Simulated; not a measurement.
Reactions of BH3O2Si (`OB1O[SiH2]1`).

Program: an electronic-structure code. Geometries: PBE0-D4/def2-TZVP. ΔE: electronic, gas phase. CCSD(T)/CBS adds triple-zeta CCSD(T) − MP2 to the extrapolated MP2 energy (def2 sets, frozen cores). This one scheme is used for every species. For Ge outer-core shells are correlated without core-valence functions, which leaves a few kJ/mol of doubt a bond. Scalar relativity is left out up to krypton. One conformer a species, not always the lowest.

Problem. Order these by ΔE at CCSD(T)/CBS, lowest first. (An estimate is asked.)
A. `OB1O[SiH2]1` + `OC[SiH2]S` → `B1O[SiH2]1` + `OC[SiH](O)S`
B. `OB1O[SiH2]1` + `NB(S)S` → `NB1O[SiH2]1` + `OB(S)S`
C. `OB1O[SiH2]1` + `S[SiH2][GeH3]` → `[GeH3][B]1O[SiH2]1` + `O[SiH2]S`
D. `OB1O[SiH2]1` + `ClC[SiH2]Cl` → `ClB1O[SiH2]1` + `OC[SiH2]Cl`
E. `OB1O[SiH2]1` + `CCC(C)N` → `C[SiH]1OB1O` + `CCCN`

Solution. E (-37.9 kJ/mol), B (0.0 kJ/mol), A (+18.2 kJ/mol), C (+32.1 kJ/mol), D (+77.7 kJ/mol).

Largest T1 diagnostic: 0.017, for `B1O[SiH2]1`.

Wall times of runs on species here: PBE0-D4/def2-TZVP vibrational analysis (12 runs), 34 s to 4.4 min each. They ran on 2 to 4 threads of various AMD EPYC, Arm Neoverse and Intel Xeon processors (where recorded). Some shared hosts; development build.
